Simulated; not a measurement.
CH₄ClFO₂Si, SMILES `CO[Si](O)(F)Cl`. The species carries charge 0 and has multiplicity 1.

```xyz
10

C     0.4560    1.0939   -1.1407
O     0.6647    0.6659    0.1934
Si   -0.1995   -0.4394    0.9711
O    -0.3120   -1.7706    0.0549
F    -1.6628    0.0861    1.2896
Cl    0.6914   -0.7909    2.7537
H    -0.4701    1.6690   -1.2233
H     0.4141    0.2424   -1.8248
H     1.2944    1.7327   -1.4180
H    -0.8761   -2.4890    0.3441
```

Q: What are the harmonic wavenumbers in cm⁻¹ at PBE0-D4/def2-TZVP (finite differences of forces, unscaled)? (Estimate.)

A: The calculation gave: 51, 75, 131, 172, 225, 259, 339, 350, 367, 583, 787, 816, 938, 979, 1163, 1184, 1224, 1484, 1498, 1500, 3042, 3114, 3143, 3931.

Q: Is this a minimum?

A: Yes, all 24 modes are real.

Q: Give the ideal-gas thermochemistry at 298.15 K and 1 bar (rigid rotor, harmonic oscillator; point group C1, symmetry number 1).

A: Zero-point energy 163.6 kJ/mol; H(298) − E = 187.8 kJ/mol; entropy 380.8 J/(mol·K), of which translation 169.6, rotation 117.3, vibration 94.0; G(298) − E = 74.3 kJ/mol. Modes under 100 cm⁻¹ are hindered rotations or soft bends, so the harmonic entropy is rough.

Wall-clock times of runs on this molecule (10 atoms): PBE0-D4/def2-TZVP relaxation, 38 s; PBE0-D4/def2-TZVP vibrational analysis, 3.1 min. They ran on 4 threads of Arm Neoverse V1. The hosts were shared, so the times are rough. The program was a development build.
